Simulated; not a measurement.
Input:

```yaml
crystal:
  periodic: [false, false, false]
  atoms:
    - { symbol: B, position_ang: [0.0, 0.0, 0.0] }
    - { symbol: "N", position_ang: [0.0, 0.0, 1.9] }
    - { symbol: H, position_ang: [-0.877, -0.2713, 2.43] }
    - { symbol: H, position_ang: [0.877, 0.2713, 2.43] }
    - { symbol: O, position_ang: [1.2211, 0.0, -0.705] }
    - { symbol: H, position_ang: [1.5209, -0.9519, -0.8599] }
    - { symbol: O, position_ang: [-1.2211, 0.0, -0.705] }
    - { symbol: H, position_ang: [-1.7308, -0.8467, -0.4965] }
    - { symbol: O, position_ang: [-0.2139, 1.6086, 0.5392] }
    - { symbol: H, position_ang: [-1.1525, 1.9139, 0.3252] }
    - { symbol: H, position_ang: [-0.1432, 1.0772, 1.5734] }
basis:
  gaussian: { orbitals: "6-31G*" }
hamiltonian:
  xc: { name: BHLYP }
  dispersion: d4
relax:
  f_tol: 0.15
  max_steps: 25
  restrain:
    - { distance: [0, 8], at: 1.41, k: 30.0 }
    - { distance: [10, 1], at: 1.06, k: 30.0 }
    - { distance: [0, 1], at: 2.75, k: 30.0 }
    - { distance: [10, 8], at: 2.21, k: 30.0 }
```

Run as:

```bash
$ dft run input.yaml --threads 2 --pin off --max-ram 3072MiB --backend cpu --events-out ev --progress --plain --runs-dir out
```

Hardware: 2 threads of Arm Neoverse N1 (shared host).

Question: Roughly how long does this run take, and how much memory?

Answer: 37 s, with a peak of 0.17 GiB, for 10 ionic steps.
